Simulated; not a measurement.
## Nudged elastic band run: CH$_{7}$BFNO

The input (input.yaml):

```yaml
crystal:
  periodic: [false, false, false]
  atoms:
    - { symbol: B, position_ang: [-0.037922, -0.279258, -0.20078] }
    - { symbol: F, position_ang: [-0.083026, -0.627778, 1.113111] }
    - { symbol: C, position_ang: [1.356078, -0.067503, -0.891711] }
    - { symbol: H, position_ang: [2.001805, -0.944273, -0.748881] }
    - { symbol: H, position_ang: [1.288795, 0.133253, -1.966983] }
    - { symbol: H, position_ang: [1.86789, 0.782733, -0.421919] }
    - { symbol: "N", position_ang: [-1.280261, -0.117297, -0.841232] }
    - { symbol: H, position_ang: [-2.157695, -0.340902, -0.389949] }
    - { symbol: H, position_ang: [-1.364644, 0.085264, -1.826444] }
    - { symbol: O, position_ang: [-0.314745, 2.320817, 1.260152] }
    - { symbol: H, position_ang: [-0.960347, 2.098277, 0.570734] }
    - { symbol: H, position_ang: [-0.257527, 1.497667, 1.769901] }
basis:
  gaussian: { orbitals: "6-31G*" }
hamiltonian:
  xc: b3lyp
neb:
  order_check: false
  images: 5
  f_tol: 0.05
  max_iterations: 60
  final_atoms:
    - { symbol: B, position_ang: [-0.32202846, 0.45163104, -0.50552913] }
    - { symbol: F, position_ang: [1.15299562, 0.82009004, 2.41116046] }
    - { symbol: C, position_ang: [1.14222449, -0.08656558, -0.72569142] }
    - { symbol: H, position_ang: [1.18116762, -1.06322405, -1.22109287] }
    - { symbol: H, position_ang: [1.71939726, 0.61890424, -1.34011962] }
    - { symbol: H, position_ang: [1.65740813, -0.15712903, 0.23881211] }
    - { symbol: "N", position_ang: [-1.4428313, -0.03539703, -1.20921422] }
    - { symbol: H, position_ang: [-1.35863216, -0.77831865, -1.88774553] }
    - { symbol: H, position_ang: [-2.39237668, 0.29523768, -1.10098459] }
    - { symbol: O, position_ang: [-0.46418506, 1.4867351, 0.42978896] }
    - { symbol: H, position_ang: [-1.37627405, 1.78263333, 0.56339805] }
    - { symbol: H, position_ang: [0.5615356, 1.20640291, 1.77321679] }
  initial_path:
    images:
      - { positions_ang: [[-0.037922, -0.279258, -0.20078], [-0.083026, -0.627778, 1.113111], [1.356078, -0.067503, -0.891711], [2.001805, -0.944273, -0.748881], [1.288795, 0.133253, -1.966983], [1.86789, 0.782733, -0.421919], [-1.280261, -0.117297, -0.841232], [-2.157695, -0.340902, -0.389949], [-1.364644, 0.085264, -1.826444], [-0.314745, 2.320817, 1.260152], [-0.960347, 2.098277, 0.570734], [-0.257527, 1.497667, 1.769901]] }
      - { positions_ang: [[-0.02456355, -0.18420408, -0.13047578], [-0.05504693, -0.40152815, 1.30191533], [1.36682604, -0.04739957, -0.85739869], [1.90934879, -0.9813703, -0.80941521], [1.27567901, 0.24663509, -1.9045247], [1.96331958, 0.70561837, -0.35170207], [-1.30002226, -0.08594415, -0.81594183], [-2.10630199, -0.50752294, -0.47501573], [-1.44081666, 0.31496207, -1.68959991], [-0.28382157, 2.08958727, 1.00863302], [-1.02765253, 2.03911222, 0.47478591], [-0.21854693, 1.35305417, 1.67473865]] }
      - { positions_ang: [[-0.0112051, -0.08915017, -0.06017155], [-0.02706786, -0.17527831, 1.49071965], [1.37757408, -0.02729614, -0.82308638], [1.81689259, -1.0184676, -0.86994941], [1.26256301, 0.36001718, -1.8420664], [2.05874915, 0.62850375, -0.28148515], [-1.31978352, -0.05459129, -0.79065165], [-2.05490897, -0.67414389, -0.56008245], [-1.51698932, 0.54466014, -1.55275582], [-0.25289813, 1.85835754, 0.75711404], [-1.09495807, 1.97994744, 0.37883783], [-0.17956686, 1.20844135, 1.5795763]] }
      - { positions_ang: [[0.00215335, 0.00590375, 0.01013267], [0.00091122, 0.05097154, 1.67952398], [1.38832212, -0.00719271, -0.78877407], [1.72443638, -1.0555649, -0.93048362], [1.24944702, 0.47339927, -1.7796081], [2.15417873, 0.55138912, -0.21126822], [-1.33954477, -0.02323844, -0.76536148], [-2.00351596, -0.84076483, -0.64514918], [-1.59316198, 0.7743582, -1.41591173], [-0.2219747, 1.62712781, 0.50559506], [-1.1622636, 1.92078266, 0.28288974], [-0.14058679, 1.06382852, 1.48441395]] }
      - { positions_ang: [[-0.10590726, 0.15447951, -0.1617546], [0.38493935, 0.30734437, 1.92340281], [1.30628958, -0.03365033, -0.76774652], [1.54334679, -1.05811795, -1.02735337], [1.4060971, 0.52190092, -1.63311194], [1.98858853, 0.3152164, -0.06124144], [-1.37397362, -0.02729131, -0.91331239], [-1.78855469, -0.81994944, -1.05934796], [-1.85956688, 0.61465136, -1.31093602], [-0.30271149, 1.58033024, 0.48032636], [-1.23360042, 1.87473289, 0.37639251], [0.09345401, 1.11135332, 1.58068157]] }
      - { positions_ang: [[-0.21396786, 0.30305528, -0.33364186], [0.76896749, 0.56371721, 2.16728163], [1.22425703, -0.06010796, -0.74671897], [1.36225721, -1.060671, -1.12422312], [1.56274718, 0.57040258, -1.48661578], [1.82299833, 0.07904369, 0.08878534], [-1.40840246, -0.03134417, -1.06126331], [-1.57359343, -0.79913404, -1.47354674], [-2.12597178, 0.45494452, -1.20596031], [-0.38344828, 1.53353267, 0.45505766], [-1.30493723, 1.82868311, 0.46989528], [0.32749481, 1.15887812, 1.67694918]] }
      - { positions_ang: [[-0.32202846, 0.45163104, -0.50552913], [1.15299562, 0.82009004, 2.41116046], [1.14222449, -0.08656558, -0.72569142], [1.18116762, -1.06322405, -1.22109287], [1.71939726, 0.61890424, -1.34011962], [1.65740813, -0.15712903, 0.23881211], [-1.4428313, -0.03539703, -1.20921422], [-1.35863216, -0.77831865, -1.88774553], [-2.39237668, 0.29523768, -1.10098459], [-0.46418506, 1.4867351, 0.42978896], [-1.37627405, 1.78263333, 0.56339805], [0.5615356, 1.20640291, 1.77321679]] }
```

Run as:

```bash
$ dft run input.yaml --threads 2 --pin off --max-ram 3072MiB --backend cpu --events-out ev --progress --plain --runs-dir out
```

Output, in part (warnings, iteration lines, the closing report on the highest movable image, with atoms numbered from 0):

```
NEB end point (image 0): max|allowed force component| = 2.873e-2 eV/Å (the criterion of neb.relax_end_points is 1.000e-2)
NEB end point (image 6): max|allowed force component| = 2.527e-2 eV/Å (the criterion of neb.relax_end_points is 1.000e-2)
NEB iter   1: max|band force component| = 8.832e0 eV/Å  barrier→ = 3.7296 eV  barrier← = 3.4038 eV  Δτ_max = 0.2000 Å  (176 SCF iters)
NEB iter   2: max|band force component| = 2.148e0 eV/Å  barrier→ = 2.0186 eV  barrier← = 1.6928 eV  Δτ_max = 0.2000 Å  (141 SCF iters)
NEB iter   3: max|band force component| = 1.513e0 eV/Å  barrier→ = 1.6612 eV  barrier← = 1.3354 eV  Δτ_max = 0.1990 Å  (142 SCF iters)
NEB iter   4: max|band force component| = 1.119e0 eV/Å  barrier→ = 1.5339 eV  barrier← = 1.2081 eV  Δτ_max = 0.2000 Å  (139 SCF iters)
NEB iter   5: max|band force component| = 4.761e-1 eV/Å  barrier→ = 1.4926 eV  barrier← = 1.1668 eV  CI = image 3  Δτ_max = 0.2000 Å  (134 SCF iters)
NEB iter   6: max|band force component| = 4.952e-1 eV/Å  barrier→ = 1.5036 eV  barrier← = 1.1778 eV  CI = image 3  Δτ_max = 0.0944 Å  (132 SCF iters)
NEB iter   7: max|band force component| = 2.279e-1 eV/Å  barrier→ = 1.4989 eV  barrier← = 1.1731 eV  CI = image 3  Δτ_max = 0.0888 Å  (126 SCF iters)
NEB iter   8: max|band force component| = 1.801e-1 eV/Å  barrier→ = 1.4926 eV  barrier← = 1.1668 eV  CI = image 3  Δτ_max = 0.0824 Å  (125 SCF iters)
NEB iter   9: max|band force component| = 1.608e-1 eV/Å  barrier→ = 1.4829 eV  barrier← = 1.1571 eV  CI = image 3  Δτ_max = 0.0995 Å  (124 SCF iters)
NEB iter  10: max|band force component| = 2.303e-1 eV/Å  barrier→ = 1.4683 eV  barrier← = 1.1424 eV  CI = image 3  Δτ_max = 0.0996 Å  (123 SCF iters)
NEB iter  11: max|band force component| = 2.876e-1 eV/Å  barrier→ = 1.4484 eV  barrier← = 1.1226 eV  CI = image 3  Δτ_max = 0.0996 Å  (122 SCF iters)
NEB iter  12: max|band force component| = 3.389e-1 eV/Å  barrier→ = 1.4260 eV  barrier← = 1.1002 eV  CI = image 3  Δτ_max = 0.0996 Å  (115 SCF iters)
NEB iter  13: max|band force component| = 3.833e-1 eV/Å  barrier→ = 1.4045 eV  barrier← = 1.0787 eV  CI = image 3  Δτ_max = 0.1972 Å  (118 SCF iters)
NEB iter  14: max|band force component| = 4.395e-1 eV/Å  barrier→ = 1.3677 eV  barrier← = 1.0419 eV  CI = image 3  Δτ_max = 0.1963 Å  (126 SCF iters)
NEB iter  15: max|band force component| = 3.934e-1 eV/Å  barrier→ = 1.3766 eV  barrier← = 1.0508 eV  CI = image 3  Δτ_max = 0.0872 Å  (126 SCF iters)
NEB iter  16: max|band force component| = 3.289e-1 eV/Å  barrier→ = 1.3534 eV  barrier← = 1.0276 eV  CI = image 3  Δτ_max = 0.1358 Å  (120 SCF iters)
NEB iter  17: max|band force component| = 9.341e-1 eV/Å  barrier→ = 1.2591 eV  barrier← = 0.9333 eV  CI = image 3  Δτ_max = 0.0691 Å  (134 SCF iters)
NEB iter  18: max|band force component| = 6.139e-1 eV/Å  barrier→ = 1.2437 eV  barrier← = 0.9179 eV  CI = image 3  Δτ_max = 0.1402 Å  (129 SCF iters)
NEB iter  19: max|band force component| = 5.610e-1 eV/Å  barrier→ = 1.2927 eV  barrier← = 0.9669 eV  CI = image 3  Δτ_max = 0.1373 Å  (133 SCF iters)
NEB iter  20: max|band force component| = 6.254e-1 eV/Å  barrier→ = 1.2781 eV  barrier← = 0.9523 eV  CI = image 3  Δτ_max = 0.0690 Å  (130 SCF iters)
NEB iter  21: max|band force component| = 3.509e-1 eV/Å  barrier→ = 1.2761 eV  barrier← = 0.9503 eV  CI = image 3  Δτ_max = 0.0694 Å  (123 SCF iters)
NEB iter  22: max|band force component| = 4.112e-1 eV/Å  barrier→ = 1.2744 eV  barrier← = 0.9486 eV  CI = image 3  Δτ_max = 0.0693 Å  (120 SCF iters)
NEB iter  23: max|band force component| = 4.218e-1 eV/Å  barrier→ = 1.2743 eV  barrier← = 0.9485 eV  CI = image 3  Δτ_max = 0.1379 Å  (110 SCF iters)
NEB iter  24: max|band force component| = 4.123e-1 eV/Å  barrier→ = 1.2743 eV  barrier← = 0.9485 eV  CI = image 3  Δτ_max = 0.1380 Å  (115 SCF iters)
NEB iter  25: max|band force component| = 3.913e-1 eV/Å  barrier→ = 1.2742 eV  barrier← = 0.9484 eV  CI = image 3  Δτ_max = 0.1392 Å  (114 SCF iters)
NEB iter  26: max|band force component| = 3.590e-1 eV/Å  barrier→ = 1.2742 eV  barrier← = 0.9484 eV  CI = image 3  Δτ_max = 0.1369 Å  (115 SCF iters)
NEB iter  27: max|band force component| = 6.258e-1 eV/Å  barrier→ = 1.2742 eV  barrier← = 0.9484 eV  CI = image 3  Δτ_max = 0.0688 Å  (112 SCF iters)
NEB iter  28: max|band force component| = 3.435e-1 eV/Å  barrier→ = 1.2742 eV  barrier← = 0.9484 eV  CI = image 3  Δτ_max = 0.0690 Å  (108 SCF iters)
NEB iter  29: max|band force component| = 1.940e-1 eV/Å  barrier→ = 1.2742 eV  barrier← = 0.9484 eV  CI = image 3  Δτ_max = 0.0696 Å  (109 SCF iters)
NEB iter  30: max|band force component| = 1.469e-1 eV/Å  barrier→ = 1.2742 eV  barrier← = 0.9484 eV  CI = image 3  Δτ_max = 0.0695 Å  (108 SCF iters)
NEB iter  31: max|band force component| = 1.384e-1 eV/Å  barrier→ = 1.2742 eV  barrier← = 0.9484 eV  CI = image 3  Δτ_max = 0.0699 Å  (106 SCF iters)
NEB iter  32: max|band force component| = 1.012e-1 eV/Å  barrier→ = 1.2742 eV  barrier← = 0.9484 eV  CI = image 3  Δτ_max = 0.0698 Å  (103 SCF iters)
NEB iter  33: max|band force component| = 1.333e-1 eV/Å  barrier→ = 1.2742 eV  barrier← = 0.9484 eV  CI = image 3  Δτ_max = 0.0701 Å  (103 SCF iters)
NEB iter  34: max|band force component| = 1.208e-1 eV/Å  barrier→ = 1.2742 eV  barrier← = 0.9484 eV  CI = image 3  Δτ_max = 0.0705 Å  (100 SCF iters)
NEB iter  35: max|band force component| = 2.827e-1 eV/Å  barrier→ = 1.2742 eV  barrier← = 0.9484 eV  CI = image 3  Δτ_max = 0.0347 Å  (99 SCF iters)
NEB iter  36: max|band force component| = 1.020e-1 eV/Å  barrier→ = 1.2742 eV  barrier← = 0.9484 eV  CI = image 3  Δτ_max = 0.0694 Å  (98 SCF iters)
NEB iter  37: max|band force component| = 1.514e-1 eV/Å  barrier→ = 1.2742 eV  barrier← = 0.9484 eV  CI = image 3  Δτ_max = 0.0346 Å  (99 SCF iters)
NEB iter  38: max|band force component| = 8.030e-2 eV/Å  barrier→ = 1.2742 eV  barrier← = 0.9484 eV  CI = image 3  Δτ_max = 0.0691 Å  (97 SCF iters)
NEB iter  39: max|band force component| = 5.782e-2 eV/Å  barrier→ = 1.2742 eV  barrier← = 0.9484 eV  CI = image 3  Δτ_max = 0.1390 Å  (95 SCF iters)
NEB iter  40: max|band force component| = 4.879e-2 eV/Å  barrier→ = 1.2742 eV  barrier← = 0.9484 eV  CI = image 3  Δτ_max = 0.0000 Å  (226 SCF iters)
Total energy: -8083.08770883 eV, -297.0479943860 hartree
Atom 0 at    -0.088764     0.401909    -0.175726 Å, force    -0.000009     0.000001    -0.000011 eV/Å
Atom 1 at    -0.159064    -0.031524     1.524248 Å, force     0.000002    -0.000006     0.000005 eV/Å
Atom 2 at     1.321811    -0.039937    -0.725084 Å, force     0.000003     0.000004    -0.000005 eV/Å
Atom 3 at     1.401462    -1.128770    -0.829757 Å, force     0.000000    -0.000003     0.000000 eV/Å
Atom 4 at     1.505096     0.399379    -1.714314 Å, force     0.000000    -0.000001     0.000002 eV/Å
Atom 5 at     2.133353     0.288173    -0.066807 Å, force    -0.000001     0.000000     0.000001 eV/Å
Atom 6 at    -1.319650     0.068314    -0.846088 Å, force    -0.000001    -0.000001     0.000016 eV/Å
Atom 7 at    -1.307725    -0.761397    -1.426265 Å, force     0.000005     0.000003     0.000000 eV/Å
Atom 8 at    -2.183093     0.098583    -0.314408 Å, force     0.000001     0.000001    -0.000008 eV/Å
Atom 9 at    -0.107416     1.839503     0.419499 Å, force    -0.000005    -0.000009     0.000004 eV/Å
Atom 10 at    -0.951047     2.265723     0.193157 Å, force     0.000002     0.000002     0.000001 eV/Å
Atom 11 at    -0.186562     1.141042     1.387543 Å, force     0.000002     0.000009    -0.000006 eV/Å
Dipole moment:    -0.435314     0.159791    -0.088206 e Å
```

The run converged. Beside the main top the profile has a ripple of under 15 meV (maxima at images 1, 3), which may be a very shallow well or noise. Neighbouring images differ by up to 1.3 eV, so the band resolves the path poorly. A vibrational analysis at the climbing image gives one clearly imaginary mode, 889i cm⁻¹: a first-order saddle point. The orbitals stay closed-shell, which can raise the energy where a bond breaks towards radicals; this wasn't checked here.

Final band (atoms are numbered from 1 in the order of the input):

```json
{"image": "0", "path coordinate (Å)": "0.00", "energy (kcal/mol)": "0.0", "B1–F2 (Å)": "1.36", "O10–H12 (Å)": "0.97", "B1–O10 (Å)": "3.00"}
{"image": "1", "path coordinate (Å)": "2.50", "energy (kcal/mol)": "0.3", "B1–F2 (Å)": "1.36", "O10–H12 (Å)": "0.97", "B1–O10 (Å)": "3.01"}
{"image": "2", "path coordinate (Å)": "5.01", "energy (kcal/mol)": "0.2", "B1–F2 (Å)": "1.37", "O10–H12 (Å)": "0.97", "B1–O10 (Å)": "3.14"}
{"image": "3", "path coordinate (Å)": "7.51", "energy (kcal/mol)": "29.4", "B1–F2 (Å)": "1.76", "O10–H12 (Å)": "1.20", "B1–O10 (Å)": "1.56"}
{"image": "4", "path coordinate (Å)": "8.60", "energy (kcal/mol)": "9.3", "B1–F2 (Å)": "2.76", "O10–H12 (Å)": "1.72", "B1–O10 (Å)": "1.41"}
{"image": "5", "path coordinate (Å)": "9.69", "energy (kcal/mol)": "7.9", "B1–F2 (Å)": "3.02", "O10–H12 (Å)": "1.73", "B1–O10 (Å)": "1.41"}
{"image": "6", "path coordinate (Å)": "10.77", "energy (kcal/mol)": "7.5", "B1–F2 (Å)": "3.29", "O10–H12 (Å)": "1.71", "B1–O10 (Å)": "1.40"}
```

The run took 6 min on 2 threads of Arm Neoverse V2, on a shared host, peak memory 0.18 GiB.
